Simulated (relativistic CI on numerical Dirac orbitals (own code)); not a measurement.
## Level scheme of Md47+

Method of calculation: Dirac-Coulomb-Breit CI, separate exchange-only KLI orbitals for each configuration, QED by a radiative potential, unscaled Slater integrals (own radial code, finite nucleus).

Configurations in the expansion (outside the closed core [Ar] 3d10 4p6): 4s2 4d10 4f8, 4s2 4d9 4f9, 4s2 4d8 4f10, 4s2 4d10 4f7 5s, 4s2 4d10 4f6 5s2, 4s 4d10 4f9, 4s2 4d10 4f7 6s, 4d10 4f10, 4s2 4d10 4f7 7s, 4s 4d10 4f7 5s2. Levels of other configurations are missing.

The lowest level is 4s2 4d10 4f8 5G_6, with 31 % of that term; Hund's rules for 4s2 4d10 4f8 give 7F with J = 6, of which the calculation keeps J, while another term leads.

| No. | Configuration | Term | J | E (eV) | % | Landé g | Lifetime (s) |
| --- | --- | --- | --- | --- | --- | --- | --- |
| 1 | 4s2 4d10 4f8 | 5G | 6 | 0.0000 | 31 | 1.233 |  |
| 2 | 4s2 4d10 4f8 | 3F | 4 | 1.7253 | 26 | 1.237 | 3.00e+04 |
| 3 | 4s2 4d10 4f8 | 3P | 2 | 7.3914 | 25 | 1.275 | 2.96e+01 |
| 4 | 4s2 4d10 4f8 | 3P | 0 | 14.6553 | 42 |  | 4.19e+00 |
| 5 | 4s2 4d10 4f8 | 7F | 5 | 17.1246 | 40 | 1.324 | 1.09e-05 |
| 6 | 4s2 4d10 4f8 | 7F | 6 | 18.2457 | 34 | 1.153 | 8.48e-06 |
| 7 | 4s2 4d10 4f8 | 7F | 3 | 18.9869 | 28 | 1.294 | 8.57e-06 |
| 8 | 4s2 4d10 4f8 | 5D | 4 | 22.1442 | 27 | 1.116 | 9.15e-06 |
| 9 | 4s2 4d10 4f8 | 5D | 1 | 22.3112 | 38 | 1.286 | 1.06e-05 |
| 10 | 4s2 4d10 4f8 | 3M | 10 | 23.3181 | 40 | 1.092 |  |
| 11 | 4s2 4d10 4f8 | 3I | 7 | 23.7957 | 28 | 1.105 | 2.18e-05 |
| 12 | 4s2 4d10 4f8 | 3K | 8 | 25.9964 | 34 | 1.096 | 1.55e-02 |
| 13 | 4s2 4d10 4f8 | 3G | 5 | 26.1798 | 21 | 1.109 | 1.47e-05 |
| 14 | 4s2 4d10 4f8 | 3L | 9 | 27.1671 | 29 | 1.099 | 3.67e-03 |
| 15 | 4s2 4d10 4f8 | 3F | 3 | 27.6861 | 20 | 0.994 | 1.96e-05 |
| 16 | 4s2 4d10 4f8 | 3H | 5 | 28.0299 | 24 | 1.121 | 1.06e-05 |
| 17 | 4s2 4d10 4f8 | 3H | 6 | 28.0377 | 30 | 1.074 | 3.30e-04 |
| 18 | 4s2 4d10 4f8 | 3F | 2 | 29.3247 | 39 | 0.805 | 2.12e-05 |
| 19 | 4s2 4d10 4f8 | 3I | 7 | 29.8620 | 30 | 1.079 | 1.69e-04 |
| 20 | 4s2 4d10 4f8 | 3P | 2 | 31.9469 | 22 | 1.446 | 4.17e-05 |
| 21 | 4s2 4d10 4f8 | 3F | 4 | 32.5555 | 21 | 1.196 | 4.22e-05 |
| 22 | 4s2 4d10 4f8 | 5D | 3 | 32.7589 | 28 | 1.316 | 2.36e-05 |
| 23 | 4s2 4d10 4f8 | 3H | 6 | 33.4819 | 23 | 1.120 | 7.75e-05 |
| 24 | 4s2 4d10 4f8 | 3H | 4 | 33.7999 | 33 | 0.940 | 1.68e-04 |
| 25 | 4s2 4d10 4f8 | 3F | 2 | 34.2088 | 25 | 1.119 | 1.22e-05 |
| 26 | 4s2 4d10 4f8 | 3K | 8 | 34.4140 | 35 | 1.088 | 6.23e-04 |
| 27 | 4s2 4d10 4f8 | 3H | 5 | 35.9844 | 24 | 1.046 | 4.02e-05 |
| 28 | 4s2 4d10 4f8 | 3P | 0 | 36.9444 | 45 |  | 2.16e-05 |
| 29 | 4s2 4d10 4f8 | 7F | 4 | 37.1831 | 43 | 1.381 | 4.61e-06 |
| 30 | 4s2 4d10 4f8 | 3P | 1 | 37.3490 | 28 | 0.850 | 1.17e-05 |

Energies count from the lowest computed level; lifetimes are radiative, by E1, M1, E2, M2 decay to levels of this space only; some are left blank where a channel outside the calculation adds to the decay or the decay crosses a small, uncertain gap.

The mean weight of the leading LS term, summed over parents, in these 30 levels is 30 %, and that of the leading jj configuration (from the same eigenvectors) 86 %, so jj coupling describes them better and the LS labels are nominal.

At this charge energies of transitions that change n are usually good to better than 1 %, and those within a shell (Δn = 0) to a few per cent.

LS names give the leading component of a level, which can be under half, so a name can repeat, a term be missing and a line seem to break the LS rules.

The run behind this took 16 s of wall time on one thread (processor not recorded).
